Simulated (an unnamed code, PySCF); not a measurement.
Gas-phase reaction (SMILES): CN[SiH](NC)NC + 3 N (NH3) + 2 [SiH4] (SiH4) -> 3 CN (CH5N) [methanamine] + 3 N[SiH3]; bond separation energy.

Structures are relaxed separately at B3LYP-D3(BJ)/def2-TZVP in the unnamed code, one conformer each, not searched for the lowest. Cores are frozen in the correlated levels unless marked. Spin-orbit coupling is left out. No relativistic terms. CBS marks a two-point X^-3 extrapolation of the correlation energy; Hartree-Fock from the larger set. [CCSD(T)-MP2]/basis is that difference in the basis named. Thermal terms are rigid-rotor harmonic-oscillator values from B3LYP-D3(BJ) frequencies (unnamed code or PySCF) at 298.15 K and 1 atm. 1 Eh = 627.5095 kcal/mol.

```csv
species,"E, RI-MP2/CBS(aug-cc-pV(T+d)Z,aug-cc-pV(Q+d)Z)+[CCSD(T)-MP2]/aug-cc-pV(T+d)Z (unnamed code) (Eh)","E, r2SCAN-D4/def2-TZVPD (unnamed code + dftd4) (Eh)",H - E (Eh)
CN[SiH](NC)NC,-575.23674,-575.89209,0.18521
CN (CH5N),-95.75128,-95.83428,0.06816
N (NH3),-56.50756,-56.54744,0.03799
N[SiH3],-346.80157,-347.23851,0.05540
[SiH4] (SiH4),-291.46108,-291.85367,0.03520
```

Question: Work out ΔE and ΔH at 298.15 K at the first level, then ΔH at the second.

Answer: 
1. ΔE = [3×(-95.75128) + 3×(-346.80157)] - [(-575.23674) + 3×(-56.50756) + 2×(-291.46108)] = 0.02303 Eh = 14.5 kcal/mol at RI-MP2/CBS(aug-cc-pV(T+d)Z,aug-cc-pV(Q+d)Z)+[CCSD(T)-MP2]/aug-cc-pV(T+d)Z.
2. The terms H - E add up to 0.00110 Eh, so ΔH = (0.02303 + (0.00110))×627.5095 = 15.1 kcal/mol.
3. At r2SCAN-D4/def2-TZVPD the same steps give ΔE = 14.7 and ΔH = 15.4 kcal/mol, slightly above the first level.
4. These values are not checked against measurement here, since the tables used lack a sound gas-phase enthalpy of formation for at least one species.
